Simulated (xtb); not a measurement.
C2H6BO3, doublet, geometry from GFN2-xTB; GFN2-xTB run with xtb.

This input is right and runs as meant.

xtb was given this input:
```
$ xtb mol.xyz --gfn 2 --chrg 0 --uhf 1 --json

# file mol.xyz
12

C      1.89015265    -0.33556349     1.03577895
O      0.54829561    -0.31085403     0.65990196
B      0.05977455     0.31889220    -0.52195332
O      0.88731364     0.90391577    -1.30066654
O     -1.30614256     0.19594620    -0.65525112
C     -2.08635764    -0.47654888     0.28250663
H      2.28055546     0.67262022     1.19961710
H      2.50611279    -0.85163567     0.29418992
H      1.92245532    -0.89085602     1.97864220
H     -2.81906205     0.21647431     0.70622354
H     -2.59234078    -1.31564720    -0.20387592
H     -1.45509708    -0.86480594     1.09338195
```

It converges to -20.77946 Eh.

Edit:
```diff
-$ xtb mol.xyz --gfn 2 --chrg 0 --uhf 1 --json
+$ xtb mol.xyz --gfn 2 --chrg 0 --uhf 2 --json
```

### Question
Predict the outcome of the edited job.

### Answer
--uhf was given the multiplicity, not the number of unpaired electrons. The program accepts it and gives the same energy as the correct input, -20.77946 Eh, so here the slip does no harm.

Edit:
```diff
-C     -2.08635764    -0.47654888     0.28250663
+C    -2.08635764   -0.47654888
```

### Question
What happens when this is run?

### Answer
The z coordinate of atom 6 was lost. The program stops before any SCF cycle: `-1- Error: Could not parse coordinates from xyz file`.

Edit:
```diff
-$ xtb mol.xyz --gfn 2 --chrg 0 --uhf 1 --json
+$ xtb mol.xyz --gfn 2 --chrg 0 --uhf 1 --alpb ccl3 --json
```

### Question
Predict the outcome of the edited job.

### Answer
The solvent name is misspelt. The program stops before any SCF cycle: `-1- solv_model_loadInternalParam: solvent: 'ccl3' is not parametrized`.

Edit:
```diff
-$ xtb mol.xyz --gfn 2 --chrg 0 --uhf 1 --json
+$ xtb mol.xyz --gfn 3 --chrg 0 --uhf 1 --json
```

### Question
What does the program do after this edit?

### Answer
--gfn 3 names no method. The program accepts it and gives the same energy as the correct input, -20.77946 Eh, so here the slip does no harm.
